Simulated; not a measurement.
Results of a calculation; reference values are marked as such.
Neutral californium inside a hard spherical wall (all orbitals vanish at R), configuration held at [Rn] 5f10 7s2 and not refilled when levels cross. Level of theory: scalar-relativistic Kohn-Sham, PBE, spin-unpolarised, spherical densities, point nucleus (a radial shooting solver on a logarithmic mesh with Libxc functionals). Eigenvalues in eV, with the zero of energy where the potential of the charges vanishes at infinity; a dash marks a level that is unbound or too diffuse for the functional's potential to be trusted. A positive occupied level is held by the wall or, in an anion where self-interaction has pushed it up, behind a barrier. The pressure on the wall is -dE/dV.

R (bohr)	E (hartree)	kinetic (hartree)	e(6s)	e(6p)	e(5f)	e(7s)	e(7p, empty)	e(6d, empty)	pressure (GPa)
free	-32945.7468	40019.235	-56.297	-24.140	-4.065	-3.972	-0.871	-0.760	0
20	-32945.7468	40019.235	-56.296	-24.140	-4.065	-3.972	-0.869	-0.760	< 0.0001
15	-32945.7468	40019.235	-56.295	-24.139	-4.063	-3.971	-0.844	-0.754	0.000117
10	-32945.7449	40019.255	-56.174	-24.018	-3.944	-3.870	-0.432	-0.590	0.0442
7	-32945.7113	40019.475	-55.255	-23.120	-3.041	-2.903	1.758	0.458	1.64
4	-32944.8998	40023.163	-48.819	-17.151	3.587	9.702	23.092	9.103	159
3	-32942.0760	40035.356	-37.776	-5.878	16.018	40.375	66.238	26.255	1600
2.5	-32936.6818	40056.880	-23.501	10.904	32.262	86.468	124.75	50.890	6600
2	-32919.6735	40119.197	11.341	55.463	67.700	201.27	261.47	113.26	35100
1.5	-32851.2707	40352.297	132.64	210.94	162.66	542.72	647.28	309.17	285000

Cost: 10 timed runs behind this needed 0.23 to 0.29 s of wall time each (median 0.26 s), on one thread (processor not recorded).
